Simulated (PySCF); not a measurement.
# Finite-field polarisability of Cl²⁺ (chlorine, charge +2)

[Ne] 3s2 3p3, high-spin 4S determinant. Calculation: PySCF 2.14, in def2-QZVPPD; no relativity, point nucleus. Frozen: [Ne]. Energy changes in a uniform field (μhartree):

| axis | F (au) | HF | MP2 | CCSD | CCSD(T) |
| --- | --- | --- | --- | --- | --- |
| x | 0.0058 | -100.562 | -96.993 | -96.840 | -96.707 |
| x | 0.0116 | -402.272 | -388.004 | -387.393 | -386.862 |

Q: Derive α along x at CCSD(T) from the two fields.

A: With ΔE = −αF²/2 − γF⁴/24, α = −(16 ΔE(F) − ΔE(2F))/(6F²) = 5.749 bohr³.

Q: And the mean polarisability at each level?

A: HF 5.979, MP2 5.766, CCSD 5.757, CCSD(T) 5.749 bohr³.
